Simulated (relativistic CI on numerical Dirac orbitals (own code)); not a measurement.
Slater and spin-orbit integrals, Pu⁹⁰⁺

Method of calculation: Dirac-Coulomb-Breit CI, KLI orbitals optimised for each configuration, model QED (radiative potential, 1s self-energy scaled to tabulated hydrogen-like ionisation energies), unscaled Slater integrals (own radial code, finite nucleus).

Slater integrals F^k, G^k are unscaled and averaged over j, outside the closed core 1s2; ζ comes from projecting the Hamiltonian with its Breit term on Σ l·s of the shell.

- 2s 2p: G^1(2s,2p) = 2.0849e+06, ζ(2p) = 2.4745e+07 cm⁻¹; <r>(2s) = 0.05275, <r^2>(2s) = 0.003356, <r>(2p) = 0.04868, <r^2>(2p) = 0.002928 (bohr units).
- 2p2: F^2(2p,2p) = 1.8828e+06, ζ(2p) = 2.4722e+07 cm⁻¹; <r>(2p) = 0.04872, <r^2>(2p) = 0.002932 (bohr units).
- 2p 3s: ζ(2p) = 2.4943e+07, G^1(2p,3s) = 218360 cm⁻¹; <r>(2p) = 0.04859, <r^2>(2p) = 0.002918, <r>(3s) = 0.1259, <r^2>(3s) = 0.01827 (bohr units).

Averages of the first 10 configurations, taken without configuration mixing, which lowers the lowest level and can move excited configurations by several eV; other configurations of the list can lie among them:

| Configuration | Parity | States | Average energy above the lowest level (eV) |
| --- | --- | --- | --- |
| 2s2 | even | 1 | 12.6 |
| 2s 2p | odd | 12 | 3372.3 |
| 2p2 | even | 15 | 6819.6 |
| 2p 3s | odd | 12 | 23018.8 |
| 2p 3p | even | 36 | 24024.5 |
| 2s 3s | even | 4 | 19613.1 |
| 2s 3p | odd | 12 | 20629.0 |
| 2s 3d | even | 20 | 21328.1 |
| 2s 4s | even | 4 | 26221.5 |
| 2s 4p | odd | 12 | 26641.5 |

Run time: the calculation behind this needed 0.85 s on one thread (processor not recorded).
